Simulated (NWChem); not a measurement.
Species: CH$_{7}$AlO$_{2}$; SMILES of its parts CO.[OH][AlH2]

```xyz
11

Al    -0.5806    -1.0062    -0.0315
H     -1.2071    -1.4065    -1.4500
H     -1.4509    -1.2203     1.2970
O      1.1519    -1.1189     0.1020
H      1.6681    -1.6581    -0.4987
C      0.5276     1.8295    -0.0527
O     -0.6228     0.9867     0.0283
H      0.3725     2.6115    -0.8104
H      1.3589     1.1689    -0.3260
H      0.7419     2.2821     0.9263
H     -1.3335     1.3846     0.5442
```
Atoms are numbered in this order, from 1.

Results from NWChem. Coordinates come from a PBE0/def2-SVP optimisation. Level M06-L/def2-SVP: energy and gradient on several grids; changes count from the extra-fine grid, which is no exact limit either.

| grid | size of the energy change (μHa) | largest change of a gradient component (μHa/bohr) | time, medium = 1 (rough) |
|---|---|---|---|
| xcoarse | 7000 | 5000 | about 1 |
| coarse | 400 | 1000 | about 1 |
| medium | < 10 | 300 | about 1 |
| fine | 20 | 200 | about 1 |
| xfine | < 10 | < 30 | 3 |
